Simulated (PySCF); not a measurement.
A mixed set of molecules.

All values: PBE0/def2-SVPD (PySCF) at GFN2-xTB geometries, gas phase, one conformer each. Core orbitals are frozen in the response; Δα² is half the sum of the squared differences of the principal polarisabilities.

(1) Rank by mean static polarisability, highest first.
A. `O1[C@H](CF)C(CC=C1)=O`
B. `O[SiH2]C1CCCC1`
C. `C1=CNN=N1`
D. `C[C@H](C=O)CC[SiH3]`
E. `C[Si](O)(O)OC=O`

(2) Rank by HOMO energy, lowest first.
A. `O=C1CC=CO[C@@H]1CF`
B. `c1c[nH]nn1`
C. `C[Si](O)(O)OC=O`
D. `C[C@H](C=O)CC[SiH3]`

(3) Rank by dipole moment, highest first.
A. `[CH3:1][Si:2]([OH:3])([OH:4])[O:5][CH:6]=[O:7]` with C1–Si2–O3–H -73°, C1–Si2–O4–H -174°, C1–Si2–O5–C6 85°, Si2–O5–C6–O7 2°
B. `[CH3:1][C@H:2]([CH:3]=[O:4])[CH2:5][CH2:6][SiH3:7]` with C1–C2–C3–O4 -117°, C1–C2–C5–C6 -167°, C2–C5–C6–Si7 180°
C. `[OH:1][SiH2:2][CH:3]1[CH2:4][CH2:5][CH2:6][CH2:7]1` with H–O1–Si2–C3 53°, O1–Si2–C3–C4 57°, Si2–C3–C4–C5 126°, C3–C4–C5–C6 23°, C4–C5–C6–C7 -40°, C5–C6–C7–C3 41°
D. `c1c[nH]nn1`

Answers

(1) D (13.51 Å³), B (12.70 Å³), A (10.97 Å³), E (8.95 Å³), C (6.13 Å³).

(2) C (-8.57 eV), B (-7.68 eV), D (-7.48 eV), A (-6.95 eV).

(3) D (4.42 D), B (2.97 D), C (1.81 D), A (1.14 D).

All values together:

```
             SMILES   formula  μ (D)  HOMO (eV)  LUMO (eV)  α (Å³)  Δα (Å³)  electrons  α per electron (Å³)
    C[Si](O)(O)OC=O  C2H6O4Si   1.14      -8.57      -0.35    8.95     1.37         64                0.140
         c1c[nH]nn1    C2H3N3   4.42      -7.68      -0.18    6.13     2.98         36                0.170
     O[SiH2]C1CCCC1  C5H12OSi   1.81      -7.73       0.19   12.70     2.89         64                0.198
C[C@H](C=O)CC[SiH3]  C5H12OSi   2.97      -7.48      -0.85   13.51     3.97         64                0.211
 O=C1CC=CO[C@@H]1CF   C6H7FO2   2.91      -6.95      -1.27   10.97     3.82         68                0.161
```

Conformers: `[CH3:1][Si:2]([OH:3])([OH:4])[O:5][CH:6]=[O:7]` with C1–Si2–O3–H -73°, C1–Si2–O4–H -174°, C1–Si2–O5–C6 85°, Si2–O5–C6–O7 2°; `[OH:1][SiH2:2][CH:3]1[CH2:4][CH2:5][CH2:6][CH2:7]1` with H–O1–Si2–C3 53°, O1–Si2–C3–C4 57°, Si2–C3–C4–C5 126°, C3–C4–C5–C6 23°, C4–C5–C6–C7 -40°, C5–C6–C7–C3 41°; `[CH3:1][C@H:2]([CH:3]=[O:4])[CH2:5][CH2:6][SiH3:7]` with C1–C2–C3–O4 -117°, C1–C2–C5–C6 -167°, C2–C5–C6–Si7 180°; `[O:1]=[C:2]1[CH2:3][CH:4]=[CH:5][O:6][C@@H:7]1[CH2:8][F:9]` with O6–C7–C8–F9 93°, O1–C2–C3–C4 -151°, C2–C3–C4–C5 -6°, C4–C5–O6–C7 -14°, C5–O6–C7–C8 165°.

Cost: 5 timed runs behind this (TDDFT PBE0/def2-SVPD; inputs of 8 to 19 atoms) took 6.6 s to 1.7 min of wall time each (median 71 s), on one thread of Arm Neoverse N1 or Arm Neoverse V1. The hosts were shared with other jobs, which can slow a run.
